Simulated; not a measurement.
Results of a calculation; reference values are marked as such.
Problem. Ionisation of Es54+, [Kr] 4d9, to Es55+, [Kr] 4d8, under several functionals. Dirac Kohn-Sham, spin-unpolarised, spherical densities, finite nucleus; open shells fill j = l - 1/2 first; a radial shooting solver on a logarithmic mesh with Libxc functionals. Known Delta-SCF values: XLYP 3375.4 eV; exchange-only LDA 3371.9 eV; OLYP 3380.2 eV. What does exchange-only PBE give, and what is its highest occupied eigenvalue?

Solution. 3373.5 eV by Delta-SCF; the 4d5/2 eigenvalue is -3333.5 eV. NIST: 3370 eV (theoretical).

Beside tabulated values, note that spin-unpolarised runs miss the spin-polarisation part of the exchange energy of open shells.

Time and hardware: 16 timed runs behind this took 0.09 to 0.11 s of wall time each (median 0.1 s), on one thread (processor not recorded).
